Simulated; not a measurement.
Ra I, configuration [Rn] 7s2.

Method: scalar-relativistic Kohn-Sham, LDA (Slater exchange, Perdew-Wang correlation), spin-polarised, spherical densities, finite nucleus; Fermi nuclear charge, rms radius 5.7211 fm; computed with a radial shooting solver on a logarithmic mesh with Libxc functionals.

Energy parts (hartree):
total: -24950.2139
kinetic: 28804.4516
electron-nucleus: -62732.1073
Hartree: 9400.9073
exchange-correlation: -423.4654

Orbitals (lengths in bohr, moments of r in powers of bohr):
orbital,occ.,eigenvalue (hartree),<r^4>
1s,2,-3823.461,2.480e-07
2s,2,-702.8071,0.00003469
2p,6,-592.7711,0.00003026
3s,2,-174.3316,0.001230
3p,6,-143.4038,0.001422
3d,10,-114.5854,0.001093
4s,2,-42.73487,0.02561
4p,6,-32.60753,0.03497
4d,10,-21.75988,0.04492
4f,14,-10.02680,0.05762
5s,2,-8.90331,0.5050
5p,6,-5.86642,0.8453
5d,10,-2.54586,1.981
6s,2,-1.29151,14.23
6p,6,-0.61419,37.90
6d,0,-0.05282,937.6
7s,2,-0.12563,942.8
7p,0,-0.03894,4389

The highest occupied level is 7s at -3.419 eV. Summed over all electrons, <r^2> = 108.5 bohr^2, which gives a Langevin (diamagnetic) susceptibility term of -86 x 10^-6 cm^3/mol.

Time and hardware: the run behind this needed 0.3 s of wall time on one thread (processor not recorded).
